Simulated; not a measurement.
Reactions of `CO[SiH2]BO`.

Isolated molecules relaxed with PBE0-D4/def2-TZVP; ΔE leaves out vibrations. CBS: MP2 limit from def2 TZ/QZ plus the TZ coupled-cluster correction, frozen cores. This one scheme is used for every species. Each species was taken in one conformer, which may not be the lowest.

(1) Order these by ΔE at CCSD(T)/CBS, lowest first. (Best estimate.)
A. `CO[SiH2]BO` + `OB(O)F` → `CO[SiH2]B(O)F` + `OBO`
B. `CO[SiH2]BO` + `FCS[SiH2]Cl` → `CO[SiH2]S[SiH2]Cl` + `OBCF`
C. `CO[SiH2]BO` + `BN` → `BN[SiH2]OC` + `BO`
D. `CO[SiH2]BO` + `BC` → `BC[SiH2]BO` + CH₃OH
E. `CO[SiH2]BO` + `BCS` → `BBO` + `CO[SiH2]CS`
F. `CO[SiH2]BO` → `B[SiH](O)OC`
G. `CO[SiH2]BO` + `CSC(=N)N` → `CSC(=N)BO` + `CO[SiH2]N`
H. `CO[SiH2]BO` + `CO[SiH2]S` → `CO[SiH2]S[SiH2]OC` + `BO`

Largest T1 diagnostic: 0.015, for `CSC(=N)BO`.

Answers

(1) B (-32.4 kcal/mol), G (-30.0 kcal/mol), H (-22.2 kcal/mol), C (-17.5 kcal/mol), A (-3.1 kcal/mol), E (+0.6 kcal/mol), F (+10.3 kcal/mol), D (+18.8 kcal/mol).

Wall times of runs on species here: PBE0-D4/def2-TZVP vibrational analysis (11 runs), 9 s to 3.8 min each. They ran on 2 to 4 threads of various AMD EPYC, Arm Neoverse and Intel Xeon processors (where recorded), plus one NVIDIA H100 GPU for one of the runs. Some shared hosts and GPUs; development build.
